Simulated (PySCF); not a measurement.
BeCl2, triplet, at a GFN2-xTB geometry (such geometries of metal compounds can be far from the true shape) (a higher spin typed on purpose: for a closed-shell molecule this is an excited state).

PySCF was given this input:
```python
from pyscf import gto, scf, dft

mol = gto.M(
    atom='''
Be    0.85852233   -0.70764012    0.71422992
Cl    0.82809637    0.31174954   -0.97443787
Cl   -1.03010162   -0.14524598    0.80638377
''',
    basis='def2-svpd',
    spin=2,
    verbose=4,
)

mf = dft.UKS(mol)
mf.xc = 'bhandhlyp'
mf = mf.density_fit(auxbasis='def2-universal-jkfit')
mf.kernel()
```

Question: What is the computed total energy (DF-BHANDHLYP/def2-SVPD (PySCF))?

Answer: -934.8148 Eh

Question: Estimate the nuclear repulsion energy that DF-BHANDHLYP/def2-SVPD returns for this input.

Answer: 94.9861 Eh

Question: What <S^2> does DF-BHANDHLYP/def2-SVPD give?

Answer: 2.007

Question: What is the computed dipole moment (DF-BHANDHLYP/def2-SVPD)?

Answer: 0.54 D

Question: Estimate the number of basis functions that DF-BHANDHLYP/def2-SVPD returns for this input.

Answer: 66

These values belong to the state on which the SCF converged, which isn't shown to be the lowest.
